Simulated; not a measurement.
Consider the formal exchange of groups at a B–B bond: `BB[SiH3]` + `C=C(C)NC=N` → `BNC(=C)C` + `N=CB[SiH3]`.

Program: an electronic-structure code. Geometries: PBE0-D4/def2-TZVP. ΔE: electronic, gas phase. CCSD(T)/CBS is the MP2 limit (def2-TZVPP, def2-QZVPP) plus CCSD(T) − MP2 in def2-TZVPP, frozen cores. Functionals use def2-TZVPP. One conformer a species, not always the lowest.

| level | ΔE (kcal/mol) |
| --- | --- |
| PBE-D4 | -27.4 |
| PBE0-D4 | -28.6 |
| HF/def2-QZVPP | -33.7 |
| CCSD/CBS(def2) | -33.8 |

(1) What does CCSD(T)/CBS give? (An estimate is asked.)

Largest T1 diagnostic among the species: 0.015.

## Answers

(1) Computed: -33.7 kcal/mol. The listed levels differ from it by 6.3, 5.1, 0.0, -0.1 kcal/mol.

From PBE to PBE0 (25 % exact exchange), in def2-TZVPP and without D4, ΔE moves by −1.2 kcal/mol.

CCSD(T)/CBS has its own doubt, a few kJ/mol and more with outer-core shells, so smaller differences from it don't rank the levels.

Wall times of runs on species here: CCSD(T)/def2-TZVPP single point (4 runs), 16 s to 18 min each. They ran on 2 to 4 threads of various Arm Neoverse and Intel Xeon processors. Shared hosts; development build.
